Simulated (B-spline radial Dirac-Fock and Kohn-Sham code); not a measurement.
## Core and valence levels of Cm⁶²⁺

System: Cm⁶²⁺, [Ar] 3d10 4s2 4p4; nuclear rms radius 5.8153 fm (A = 247).

Level of theory: multi-electron Dirac-Fock with separately optimised hole states, Breit and Lamb-shift corrections added in first order; a radial atomic solver. The model has no electron correlation. Energies are counted from the vacuum level. Subshells whose hole state is unreliable or did not converge are left out.

All terms are in eV, carry their sign (relaxation lowers the binding energy) and add up to the binding energy; ⟨r⟩ is the mean radius of the orbital in the initial state.

```csv
subshell,−ε (Koopmans),relaxation,Breit,QED,binding energy,⟨r⟩ (bohr)
1s,132998.7,-65.48,-559.54,-298.60,132075.1,0.013
2s,28479.0,-24.66,-72.56,-51.02,28330.8,0.053
2p1/2,27616.9,-30.11,-118.31,-5.15,27463.4,0.043
3s,9991.9,-5.18,-16.34,-12.43,9957.9,0.136
3p1/2,9610.0,-6.11,-26.30,-1.68,9575.9,0.127
3d3/2,7872.4,-6.49,-11.96,0.76,7854.7,0.125
3d5/2,7641.2,-5.84,-8.23,0.20,7627.3,0.130
4s,4811.5,-0.63,-5.56,-4.18,4801.1,0.271
4p,4376.1,-0.62,-5.80,-0.66,4369.1,0.291
```

For the deepest level, K (1s), the Breit terms make up -0.424 % of the binding energy, QED -0.226 % and orbital relaxation -0.050 %.

Spin-orbit splittings: 3d 227.4 eV.

Going to the tabulated ground configuration of the next ion removes an electron from N2,3 (4p), computed at 4369.1 eV. NIST lists 4239 ± 15 eV as the ionisation energy of this species (theoretical), -130.07 eV from the computed value. Where a p, d or f shell is open in either ion the computed value averages over both j values and all terms, while the table refers to the lowest levels; that difference holds spin-orbit splitting (largest in heavy or highly charged ions), term energies where several electrons share open shells, and correlation, and it can reach 10 % or more.
